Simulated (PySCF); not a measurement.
Job file and geometry (Å, from PBE0-D3(BJ)/def2-SVP) of an NMR shielding run on `InChI=1S/C8H24BN4/c1-10(2)9(11(3)4,12(5)6)13(7)8/h1-8H3/q-1`, GIAO B3LYP/pcSseg-1 NMR shielding, non-relativistic, gas phase (PySCF 2.14.0, density-fitted response routines); density fitting, a coarse starting grid and PySCF grid level 2 are the driver's defaults:

```
$ OMP_NUM_THREADS=2 python probes_run.py task.json out

{"job": {"kind": "nmr", "xc": "B3LYP", "basis": "pcSseg-1", "pop": false}, "charge": -1, "multiplicity": 1}
C      1.595089     2.467264     1.201896
N      1.552750     1.197729     0.551472
C      2.713960     0.428525     0.862839
B      0.186432     0.449114     0.436833
N      0.403681    -0.752205    -0.538936
C      1.094082    -0.529503    -1.767864
C     -0.673572    -1.670429    -0.722075
N     -0.868830     1.495109    -0.046091
C     -0.562354     2.281665    -1.196461
C     -2.253741     1.153900    -0.017080
N     -0.342286    -0.144837     1.782342
C     -0.741977     0.762558     2.808378
C      0.298738    -1.291593     2.338294
H      2.423469     3.108900     0.819933
H      1.756184     2.399404     2.307540
H      0.646996     3.002588     1.048237
H      2.625109    -0.581039     0.435548
H      2.886388     0.305094     1.961779
H      3.646395     0.892239     0.464480
H      1.612257    -1.447495    -2.132158
H      0.424586    -0.212361    -2.606975
H      1.846668     0.262286    -1.641503
H     -1.255857    -1.763036     0.206440
H     -1.388613    -1.365521    -1.527445
H     -0.316862    -2.687066    -1.009259
H     -0.873031     1.804253    -2.160089
H      0.521756     2.456199    -1.258522
H     -1.071580     3.273838    -1.178242
H     -2.453542     0.454065     0.807305
H     -2.906011     2.048300     0.120381
H     -2.614839     0.664035    -0.956606
H      0.094823     1.066643     3.487191
H     -1.523354     0.328832     3.475633
H     -1.146794     1.683418     2.363857
H      1.149830    -1.042301     3.021258
H     -0.399634    -1.911551     2.948419
H      0.706066    -1.923308     1.535544
```

**Question.** Write the output of this run.

**Answer.** 
```
coarse grid: 28904 points
cycle   1  E = -562.8560307379  dE =  1.154e+00  |g| = 8.960e-01  |ddm| = 5.176e+00
cycle   2  E = -562.3413848897  dE =  5.146e-01  |g| = 1.706e+00  |ddm| = 4.889e+00
cycle   3  E = -563.0750038076  dE = -7.336e-01  |g| = 1.735e-01  |ddm| = 3.705e+00
cycle   4  E = -563.0804729499  dE = -5.469e-03  |g| = 7.063e-02  |ddm| = 1.770e-01
cycle   5  E = -563.0815754761  dE = -1.103e-03  |g| = 8.013e-03  |ddm| = 5.941e-02
cycle   6  E = -563.0815888442  dE = -1.337e-05  |g| = 1.029e-03  |ddm| = 1.071e-02
cycle   7  E = -563.0815890725  dE = -2.283e-07  |g| = 4.484e-04  |ddm| = 2.034e-03
final grid: 273768 points
cycle   8  E = -563.1742517036  dE = -1.223e-04  |g| = 9.839e-03  |ddm| = 7.113e-02
cycle   9  E = -563.1742276910  dE =  2.401e-05  |g| = 1.387e-02  |ddm| = 2.941e-02
cycle  10  E = -563.1742757809  dE = -4.809e-05  |g| = 1.749e-03  |ddm| = 1.968e-02
cycle  11  E = -563.1742764344  dE = -6.535e-07  |g| = 3.435e-04  |ddm| = 2.309e-03
cycle  12  E = -563.1742764581  dE = -2.374e-08  |g| = 4.380e-05  |ddm| = 3.300e-04
cycle  13  E = -563.1742764586  dE = -4.138e-10  |g| = 1.683e-05  |ddm| = 8.515e-05
converged SCF energy = -563.1742764586

GIAO shielding tensors (ppm)
atom      isotropic    diamagn.    paramagn.     s11        s22        s33       span
  0 C      133.271     243.699    -110.429    102.478    122.952    174.383     71.905
  1 N      216.259     328.747    -112.488    200.321    202.620    245.835     45.514
  2 C      133.394     245.546    -112.152    103.370    123.040    173.773     70.403
  3 B       98.847     187.577     -88.731     97.197     97.243    102.101      4.904
  4 N      216.208     327.830    -111.622    200.302    202.562    245.761     45.459
  5 C      133.273     246.042    -112.769    102.529    122.834    174.455     71.927
  6 C      133.368     246.943    -113.575    103.348    123.002    173.753     70.404
  7 N      216.938     328.744    -111.806    200.471    203.771    246.572     46.101
  8 C      133.356     245.367    -112.010    103.236    123.133    173.700     70.463
  9 C      133.276     245.830    -112.554    102.360    123.059    174.409     72.049
 10 N      216.821     328.420    -111.600    200.471    203.479    246.512     46.041
 11 C      133.317     244.169    -110.853    103.168    123.152    173.630     70.462
 12 C      133.284     245.815    -112.531    102.360    123.052    174.438     72.078
 13 H       29.353      29.279       0.073     23.905     27.422     36.730     12.825
 14 H       29.373      30.047      -0.674     23.063     29.874     35.180     12.117
 15 H       27.737      32.873      -5.136     23.851     28.019     31.341      7.490
 16 H       27.844      33.686      -5.842     24.077     27.952     31.503      7.426
 17 H       29.386      30.884      -1.498     23.071     29.963     35.124     12.053
 18 H       29.367      30.115      -0.748     24.031     27.362     36.706     12.675
 19 H       29.354      31.073      -1.720     23.910     27.420     36.731     12.822
 20 H       29.373      32.246      -2.872     23.068     29.870     35.182     12.113
 21 H       27.723      34.030      -6.306     23.816     28.009     31.345      7.530
 22 H       27.869      34.445      -6.575     24.123     27.958     31.528      7.405
 23 H       29.384      32.640      -3.256     23.068     29.968     35.118     12.049
 24 H       29.370      31.477      -2.106     24.045     27.359     36.708     12.663
 25 H       29.363      32.021      -2.658     23.021     29.912     35.156     12.135
 26 H       27.839      33.607      -5.768     24.092     27.920     31.505      7.413
 27 H       29.346      29.898      -0.552     23.978     27.367     36.692     12.714
 28 H       27.720      33.869      -6.149     23.843     27.989     31.326      7.483
 29 H       29.333      30.146      -0.814     23.849     27.432     36.718     12.869
 30 H       29.362      32.211      -2.850     23.039     29.821     35.225     12.186
 31 H       29.365      30.247      -0.882     23.022     29.930     35.143     12.121
 32 H       29.350      29.770      -0.420     23.988     27.368     36.694     12.706
 33 H       27.855      33.079      -5.224     24.126     27.934     31.504      7.377
 34 H       29.364      30.968      -1.603     23.046     29.824     35.223     12.177
 35 H       29.329      30.613      -1.284     23.839     27.427     36.721     12.882
 36 H       27.703      33.841      -6.138     23.809     27.977     31.324      7.515
```

**Question.** Turn these shieldings into chemical shifts. Chemical shifts δ = σref − σ; ¹³C (179.24 ppm), ¹H (31.38 ppm) against TMS; ¹⁵N (263.54 ppm) vs NH3; ¹¹B (97.83 ppm) vs BF3·OEt2, all at this level.

**Answer.** Averaging equivalent atoms: C 0/2/5/6/8/9/11/12: 45.9; N 1/4/7/10: 47.0; B 3: -1.0; H 13/14/15/16/17/18/19/20/21/22/23/24/25/26/27/28/29/30/31/32/33/34/35/36: 2.55 ppm. Experimental scales use liquid or dissolved standards, which lie at an offset from isolated NH3 (liquid NH3: subtract about 20 ppm).

Size and cost of the density-fitted run: 341 basis functions; peak memory 2.5 GiB.

Run time: the B3LYP/pcSseg-1 NMR shielding run behind this (37 atoms in its input) took 80 s on 2 threads of Intel Xeon at 2.8 GHz. The host was shared with other jobs.
